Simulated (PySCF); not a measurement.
Compound: C₇H₁₆NO (charge +1).
Atom-mapped SMILES: `[CH3:1][O:2][C@@H:3]([CH3:4])[N+:5]1([CH3:6])[CH2:7][CH2:8][CH2:9]1`

NICS is the negative of the GIAO shielding at a point without a nucleus: at the ring centre (0) and 1 Å above and below it (1); zz is the component along the ring normal. Level: GIAO PBE0/pcSseg-1 (PySCF, non-relativistic, gas phase) on the GFN2-xTB geometry, one conformer.

Ring bond lengths (Å), with Mayer bond orders in brackets: N5–C7 1.499 (0.83), C7–C8 1.531 (1.03), C8–C9 1.532 (1.03), C9–N5 1.494 (0.83).

Question: What do the NICS probes read (ppm)?

Answer: 
```csv
ring,type,NICS(0),"NICS(1), two faces","NICS(1)zz, two faces",rms pucker (Å),"centre to ring atoms, mean (Å)"
N5–C7–C8–C9,4-membered ring with N; formal bonds all single,-2.9,-0.6 / -0.3,2.0 / 3.4,0.07,1.07
```

Question: What do they say, and how far can they be read as aromaticity?

Answer: 
- N5–C7–C8–C9: mean NICS(1)zz 2.7 ppm, near zero. N5, C7, C8, C9 have four or more neighbours; no verdict on aromaticity is drawn.

Question: What is the mean of the two in-plane components of NICS at the first NICS(1) probe listed for ring N5–C7–C8–C9, 1 Å off the ring?

Answer: The isotropic value is a third of the trace: (3 × -0.6 − (2.0))/2 = -1.9 ppm.

On one thread of an x86-64 server, no GPU, on a shared host, this took 67 s wall. This is the whole shielding run at PBE0/pcSseg-1, SCF included.

Shape of the structure used: `[CH3:1][O:2][C@@H:3]([CH3:4])[N+:5]1([CH3:6])[CH2:7][CH2:8][CH2:9]1`: C1–O2–C3–C4 78°, O2–C3–N5–C6 -64°.
